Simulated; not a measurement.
Species: Rn LI. Configuration: [Kr].

All-electron calculation, scalar-relativistic Kohn-Sham, PBE, spin-polarised, spherical densities, finite nucleus; Fermi nuclear charge, rms radius 5.6915 fm. Program: a radial shooting solver on a logarithmic mesh with Libxc functionals.

Energy parts (eV):
part                       energy
total                  -591340.25
kinetic                 684637.40
electron-nucleus      -1381264.02
Hartree                 113825.76
exchange-correlation     -8539.39

Orbitals (lengths in bohr, moments of r in powers of bohr):
orbital,occ.,eigenvalue (eV),<r>,<r^4>,<1/r>
1s,2,-101183.7,0.01504,2.785e-07,109.2
2s,2,-20574.53,0.06320,0.00003915,25.73
2p,6,-17854.79,0.05793,0.00003352,22.20
3s,2,-6926.498,0.1611,0.001312,9.662
3p,6,-6151.590,0.1631,0.001465,8.659
3d,10,-5433.132,0.1473,0.001088,8.091
4s,2,-3262.452,0.3227,0.01899,4.670
4p,6,-2974.573,0.3348,0.02256,4.282

The highest occupied level is 4p at -2974.6 eV. Summed over all electrons, <r^2> = 1.526 bohr^2, which gives a Langevin (diamagnetic) susceptibility term of -1.21 x 10^-6 cm^3/mol. The density falls to 0.001 e/bohr^3 at r = 0.87 bohr.

Timing: the run behind this took 0.16 s (wall time) on one thread (processor not recorded).
